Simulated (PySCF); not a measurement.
**The 35-electron isoelectronic series, non-relativistic**

All values are computed (PySCF 2.14, energy differences of UHF-based or UKS calculations, no spin-orbit coupling). Each ion has its own even-tempered basis scaled to its charge (17s11p8d4f4g for the first); frozen: [Ne]. Ionisation energies in eV.

```
  ion           configuration     UHF     LDA     PBE    PBE0  r2SCAN  MP2 (outer shells)  NIST (with spin-orbit, Breit and QED)
Ra⁵³⁺  [Ar] 3d10 4s2 4p5 (2P)  3161.2  3165.0  3164.1  3163.9  3163.9              3162.8                           3224 ± 5 (t)
Th⁵⁵⁺  [Ar] 3d10 4s2 4p5 (2P)  3374.6  3378.4  3377.6  3377.3  3377.3              3376.2                           3445 ± 5 (t)
 U⁵⁷⁺  [Ar] 3d10 4s2 4p5 (2P)  3595.3  3599.3  3598.4  3598.1  3598.1              3597.0                           3675 ± 6 (t)
Cm⁶¹⁺  [Ar] 3d10 4s2 4p5 (2P)  4055.2  4059.3  4058.4  4058.2  4058.1              4056.9                          4156 ± 12 (t)
Cf⁶³⁺  [Ar] 3d10 4s2 4p5 (2P)  4296.2  4300.4  4299.5  4299.2  4299.1              4297.9                          4407 ± 19 (t)
Fm⁶⁵⁺  [Ar] 3d10 4s2 4p5 (2P)  4544.1  4548.4  4547.5  4547.2  4547.0              4545.7                          4670 ± 30 (t)
No⁶⁷⁺  [Ar] 3d10 4s2 4p5 (2P)  4798.4  4802.7  4801.9  4801.5  4801.4              4800.0                          4930 ± 40 (t)
Rf⁶⁹⁺  [Ar] 3d10 4s2 4p5 (2P)  5059.7  5064.2  5063.4  5063.0  5062.8              5061.4                          5210 ± 50 (t)
Sg⁷¹⁺  [Ar] 3d10 4s2 4p5 (2P)  5327.8  5332.3  5331.5  5331.1  5330.9              5329.3                          5490 ± 60 (t)
```

**Question.** Interpolate the row of Pu⁵⁹⁺.

**Answer.** configuration [Ar] 3d10 4s2 4p5 (2P); UHF 3822.8; LDA 3826.8; PBE 3826.0; PBE0 3825.7; r2SCAN 3825.6; MP2 (outer shells) 3824.5; NIST (with spin-orbit, Breit and QED) 3911 ± 7 (t).

Each ion has its own basis, so a series isn't perfectly smooth.

NIST values marked (s) are semi-empirical, (t) theoretical. Open shells are high-spin determinants of the terms that Hund's rules give.

All relativistic terms are absent from the calculated values; where these lie close to NIST, scalar and spin-orbit shifts of opposite sign can cancel.
